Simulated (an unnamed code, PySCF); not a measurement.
C4H7NSi, SMILES [SiH2]1C=CCN=C1.

Geometry optimised at PBE0-D3(BJ)/def2-SVP. The structure was generated by enumeration, and PubChem lists no compound with its InChIKey, so it may never have been made. One conformer was computed; it need not be the lowest.

Vertical ionisation energy (IE) and electron affinity (EA) in eV. Rows of orbital energies are one-electron estimates. Where ΔSCF, EOM or ADC give a negative EA the extra electron is unbound and the value depends on the basis.

```csv
level,IE,EA
"−ε(HOMO), −ε(LUMO), CAM-B3LYP/def2-TZVP (PySCF)",?,?
"−ε(HOMO), −ε(LUMO), PBE/def2-TZVP (PySCF)",5.32,1.85
"ΔSCF, CAM-B3LYP/def2-SVPD (unnamed code), final states of multiplicity 2 and 2",8.85,-1.05
"ΔSCF, PBE/def2-SVPD (unnamed code), final states of multiplicity 2 and 2",8.45,-0.77
```

Question: Fill in the missing entries. (Estimate from the structure and the level; the computed values follow.)

Answer: 
- −ε(HOMO), −ε(LUMO), CAM-B3LYP/def2-TZVP (PySCF), IE: 8.06
- −ε(HOMO), −ε(LUMO), CAM-B3LYP/def2-TZVP (PySCF), EA: -0.44

Question: What vertical singlet–triplet gap does ΔSCF give with CAM-B3LYP/def2-SVPD (unnamed code) and with PBE/def2-SVPD (unnamed code)? (The exact figures need the calculation; the answer reports its results.)

Answer: 3.34 and 3.17 eV (triplet above singlet where positive).
